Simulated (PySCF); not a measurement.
**Ra(mal)2 at several levels of theory**

Computed with PySCF 2.14.0 (density fitting, no spin-orbit coupling) at the geometry relaxed with r2SCAN:

```xyz
17
Ra(mal)2 (singlet)
Ra    0.0000    0.0000    0.0000
O     1.0454    1.0454    2.2256
O    -1.0454   -1.0454    2.2256
C     0.8855    0.8855    3.4657
C    -0.8855   -0.8855    3.4657
C     0.0000    0.0000    4.1128
H     1.5126    1.5126    4.1440
H    -1.5126   -1.5126    4.1440
H     0.0000    0.0000    5.2065
O     1.0454   -1.0454   -2.2256
O    -1.0454    1.0454   -2.2256
C     0.8855   -0.8855   -3.4657
C    -0.8855    0.8855   -3.4657
C     0.0000    0.0000   -4.1128
H     1.5126   -1.5126   -4.1440
H    -1.5126    1.5126   -4.1440
H     0.0000    0.0000   -5.2065
```

```tsv
level	basis	state	HOMO (eV)	gap (eV)	charge on Ra1 (e)	dipole about the centre of mass (D)	largest force component (eV/Å)
r2SCAN	Ra CRENBL with ECP78, O def2-SVP, C def2-SVP, H def2-SVP	singlet	-5.42	3.62	1.32	0.00	0.11
PBE0	the same	singlet	-6.25	5.20	1.32	0.00	0.34
revPBE	the same	singlet	-5.11	3.25	1.21	0.00	0.85
TPSSh	the same	singlet	-5.60	4.16	1.29	0.00	0.29
r2SCAN	Ra CRENBL with ECP78, O def2-TZVP, C def2-TZVP, H def2-TZVP	singlet	-5.55	3.58	1.54	0.00	0.34
```

Charges are Mulliken's, which hang on the basis. The relaxation used the grid (50, 194), these runs (75, 302) or, all-electron (x2c bases, spin-free X2C Hamiltonian), (99, 590).

Problem. What does CAM-B3LYP with Ra CRENBL with ECP78, O def2-SVP, C def2-SVP, H def2-SVP give here?

Solution. state singlet, HOMO (eV) -7.42, gap (eV) 7.16, charge on Ra1 (e) 1.28, dipole about the centre of mass (D) 0.00, largest force component (eV/Å) 0.33. Time: 19 s on 4 threads of Arm Neoverse V2 (shared host), from an already converged density.

In the first row's basis the gap widens with exact exchange: 3.2 to 3.6 eV for revPBE, r2SCAN (none); 4.2 to 5.2 eV for TPSSh, PBE0 (a fixed share); 7.2 eV for CAM-B3LYP (rising or full at long range).

No frequency check is given that shows the relaxed geometry to be a minimum.
